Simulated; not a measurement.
Consider the formal exchange of groups at the Se–Ge bond: `C[Se][GeH2][Cl]` + `[F][GaH2]` → `C[Se][GaH][F]` + `[Cl][GeH3]`.

Gas-phase electronic energies from the program, PBE0-D4/def2-TZVP geometries. CCSD(T)/CBS is the MP2 limit (def2-TZVPP, def2-QZVPP) plus CCSD(T) − MP2 in def2-TZVPP, frozen cores. DFT in def2-TZVPP. For Ga, Ge, Se outer-core shells are correlated without core-valence functions, which leaves a few kJ/mol of doubt a bond. Scalar relativity is left out up to krypton. Each species was taken in one conformer, which may not be the lowest.

| level | ΔE (kcal/mol) |
| --- | --- |
| LDA (SPW92) | -11.2 |
| r2SCAN | -11.1 |

(1) What does CCSD(T)/CBS give? (Best estimate.)

Largest T1 diagnostic among the species: 0.014.

## Answers

(1) The calculation gave: -10.9 kcal/mol. The listed levels differ from it by -0.3, -0.2 kcal/mol.

The D4 term adds +1.0 kcal/mol with B3LYP and +0.6 kcal/mol with PBE0; it sums over pairs of atoms, weighted by their polarisabilities, and B3LYP, whose exchange is more repulsive, gets the larger term. At CCSD(T), def2-SVP lies −1.2 kcal/mol from the extrapolated value and def2-TZVPP +0.1 kcal/mol.

CCSD(T)/CBS has its own doubt, a few kJ/mol and more with outer-core shells, so smaller differences from it don't rank the levels.

B3LYP here is the variant with VWN-RPA as its local correlation; programs differ in this.

Wall-clock times of runs on species here (4 to 9 atoms): PBE0-D4/def2-TZVPP single point (4 runs), 1.1 to 3.6 s each; PBE0-D4/def2-TZVP vibrational analysis (4 runs), 14 s to 2.2 min each. They ran on 2 to 4 threads of Intel Xeon Platinum 8581C (where recorded). Some hosts were shared, and the program was a development build.
